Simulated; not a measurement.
Calculated with an electronic-structure code (gas phase, PBE0-D4/def2-TZVP geometries, no zero-point term in ΔE). CCSD(T)/CBS adds triple-zeta CCSD(T) − MP2 to the extrapolated MP2 energy (def2 sets, frozen cores). Functionals use def2-TZVPP. B3LYP here is the variant with VWN-RPA as its local correlation; programs differ in this. Elements past krypton have def2 core potentials. For Ge, Sn outer-core shells are correlated without core-valence functions, which leaves a few kJ/mol of doubt a bond. Scalar relativity is left out up to krypton. Each species was taken in one conformer, which may not be the lowest.

Consider the redistribution: `[CH3][SnH]([AlH2])[SiH3]` + `C[S][GeH2][OH]` → `C[S][GeH2][SiH3]` + `[CH3][SnH]([OH])[AlH2]`.

| level | ΔE (kJ/mol) |
| --- | --- |
| PBE-D4 | 20.2 |
| r2SCAN-D4 | 22.5 |
| B3LYP-D4 | 19.9 |
| B2PLYP | 23.5 |
| PBE0 | 25.1 |
| CCSD/def2-TZVPP | 26.4 |
| MP2/CBS(def2) | 25.0 |
| CCSD/CBS(def2) | 21.5 |

What does CCSD(T)/CBS give? (Best estimate.)

The calculation gave: +21.4 kJ/mol. The listed levels differ from it by -1.2, 1.1, -1.5, 2.1, 3.7, 5.0, 3.6, 0.1 kJ/mol.

Largest T1 diagnostic among the species: 0.013.

From PBE to PBE0 (25 % exact exchange), in def2-TZVPP and without D4, ΔE moves by +4.4 kJ/mol.

CCSD(T)/CBS has its own doubt, a few kJ/mol and more with outer-core shells, so smaller differences from it don't rank the levels.

Wall times of runs on species here (10 to 13 atoms): PBE-D4/def2-TZVPP single point (4 runs), 2.5 to 3.9 s each; r2SCAN-D4/def2-TZVPP single point (4 runs), 3.9 to 8.5 s each; PBE0-D4/def2-TZVP relaxation (4 runs), 42 s to 5.6 min each; PBE0-D4/def2-TZVP vibrational analysis, 3.9 min. They ran on 4 threads of various Arm Neoverse and Intel Xeon processors (where recorded). Some hosts were shared with other jobs. The program was a development build.
